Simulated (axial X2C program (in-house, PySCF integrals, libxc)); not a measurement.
Spin–orbit effects down a group: molecules with Na (ions), PBE0

All values come from calculations with an axial X2C code built on PySCF integrals, spin-free (one-electron X2C) or two-component (2c: spin–orbit coupling with atomic mean-field Coulomb and Gaunt terms, which also bring small scalar terms), in Dyall basis sets with cores contracted in-house; open shells are unrestricted.

Basis sets: Ba dyall-cv3z, Be dyall-cv3z, Ca dyall-cv3z, Mg dyall-v3z, Na dyall-cv3z, Na dyall-v3z, Ra dyall-cv3z, Sr dyall-cv3z.

```
molecule  spin-free state  Re (Å)  ωe (cm⁻¹)  De (eV)  2c state  Re 2c (Å)  ωe 2c (cm⁻¹)  De 2c (eV)
   NaBe⁺   M_S = 0, Λ = 0   2.938      212.0     0.48     Ω = 0      2.939         211.9        0.48
   NaMg⁺   M_S = 0, Λ = 0   3.197      155.0     0.65     Ω = 0      3.197         154.9        0.65
   NaCa⁺   M_S = 0, Λ = 0   3.523      139.8     1.05     Ω = 0      3.523         139.8        1.05
   NaSr⁺   M_S = 0, Λ = 0   3.666      123.0     1.18     Ω = 0      3.666         123.0        1.18
   NaBa⁺   M_S = 0, Λ = 0   3.802      120.6     1.28     Ω = 0      3.801         120.6        1.28
   NaRa⁺   M_S = 0, Λ = 0   3.879      111.7     1.22     Ω = 0      3.873         112.1        1.23
```

Fragments in 2c: Na+ + Be, Mg + Na+, Ca + Na+, Sr + Na+, Ba+ + Na, Ra+ + Na. Each entry is the lowest single determinant of a limited PBE0 search at one distance. De goes to single-determinant-based atoms at the same level (for ions the charge split of lowest energy) and is withheld (n/a) where an atom does not fit its ground term or J level. Main or longest-lived isotopes.

Time and hardware: 12 timed runs behind this (inputs of 2 atoms) took 2.1 to 8.6 s of wall time each (median 3.5 s), on one thread of various Arm Neoverse and Intel Xeon processors (where recorded). Some hosts were shared with other jobs.
